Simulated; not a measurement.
Ionisation ladder of silver, from Ag I to Ag XXII. Each ion is in the ground configuration listed by NIST, and IE = E(next ion) - E(this ion). All-electron calculation, scalar-relativistic Kohn-Sham, PBE, spin-unpolarised, spherical densities, point nucleus. Program: a radial shooting solver on a logarithmic mesh with Libxc functionals.

| species | configuration | E (hartree) | IE, Delta-SCF (eV) | -e(HOMO) (eV) | HOMO | <r> HOMO (bohr) | IE, NIST (eV) | kind | error (eV) |
|---|---|---|---|---|---|---|---|---|---|
| Ag I | [Kr] 4d10 5s1 | -5316.03488 | 7.757 | 4.405 | 5s | 3.17 | 7.576 | exp. | +0.181 |
| Ag II | [Kr] 4d10 | -5315.74980 | 22.114 | 15.639 | 4d | 1.39 | 21.484 | exp. | +0.630 |
| Ag III | [Kr] 4d9 | -5314.93713 | 36.193 | 28.891 | 4d | 1.31 | 34.8 | semi-emp. | +1.393 |
| Ag IV | [Kr] 4d8 | -5313.60706 | 51.716 | 43.741 | 4d | 1.25 | 49 | theory | +2.716 |
| Ag V | [Kr] 4d7 | -5311.70654 | 68.459 | 59.907 | 4d | 1.20 | 65 | theory | +3.459 |
| Ag VI | [Kr] 4d6 | -5309.19071 | 86.275 | 77.210 | 4d | 1.16 | 82 | theory | +4.275 |
| Ag VII | [Kr] 4d5 | -5306.02016 | 105.06 | 95.529 | 4d | 1.12 | 106 | theory | -0.9 |
| Ag VIII | [Kr] 4d4 | -5302.15927 | 124.74 | 114.77 | 4d | 1.09 | 125 | theory | -0.3 |
| Ag IX | [Kr] 4d3 | -5297.57526 | 145.25 | 134.88 | 4d | 1.06 | 145 | theory | +0.1 |
| Ag X | [Kr] 4d2 | -5292.23756 | 166.54 | 155.79 | 4d | 1.03 | 167 | theory | -0.5 |
| Ag XI | [Kr] 4d1 | -5286.11741 | 188.57 | 177.47 | 4d | 1.00 | 188 | theory | +0.6 |
| Ag XII | [Kr] | -5279.18754 | 273.70 | 261.34 | 4p | 0.894 | 271.5 | semi-emp. | +2.2 |
| Ag XIII | [Ar] 3d10 4s2 4p5 | -5269.12911 | 298.92 | 286.32 | 4p | 0.881 | 294 | theory | +4.9 |
| Ag XIV | [Ar] 3d10 4s2 4p4 | -5258.14416 | 324.57 | 311.76 | 4p | 0.868 | 321 | theory | +3.6 |
| Ag XV | [Ar] 3d10 4s2 4p3 | -5246.21634 | 350.63 | 337.63 | 4p | 0.856 | 347 | theory | +3.6 |
| Ag XVI | [Ar] 3d10 4s2 4p2 | -5233.33088 | 377.04 | 363.88 | 4p | 0.845 | 381 | theory | -4.0 |
| Ag XVII | [Ar] 3d10 4s2 4p1 | -5219.47489 | 403.75 | 390.45 | 4p | 0.834 | 408.4 | semi-emp. | -4.7 |
| Ag XVIII | [Ar] 3d10 4s2 | -5204.63739 | 474.88 | 460.90 | 4s | 0.793 | 469 | theory | +5.9 |
| Ag XIX | [Ar] 3d10 4s1 | -5187.18595 | 503.39 | 489.13 | 4s | 0.785 | 500.9 | semi-emp. | +2.5 |
| Ag XX | [Ar] 3d10 | -5168.68666 | 888.31 | 856.51 | 3d | 0.336 | 885 | theory | +3.3 |
| Ag XXI | [Ar] 3d9 | -5136.04175 | 953.48 | 920.88 | 3d | 0.330 | 946 | theory | +7.5 |
| Ag XXII | [Ar] 3d8 | -5101.00216 | 1020.2 | 986.86 | 3d | 0.325 | 1013 | theory | +7.2 |

Reference values: NIST Atomic Spectra Database (exp. = measured, semi-emp. = semi-empirical, theory = theoretical value adopted there). The ionisation energy per charge of the ion left behind rises most, in proportion, at Ag XX ([Ar] 3d10), from 26.494 to 44.416 eV. Against the entries that are not theoretical the mean signed error is +1.6 % and the largest +4.0 %. Spin polarisation and multiplet splitting are left out, so open shells lie too high by an amount that depends on their filling.

Beside tabulated values, note that spin-unpolarised runs miss the spin-polarisation part of the exchange energy of open shells.

Cost: 23 timed runs behind this took 0.07 to 0.12 s of wall time each (median 0.1 s), on one thread (processor not recorded).
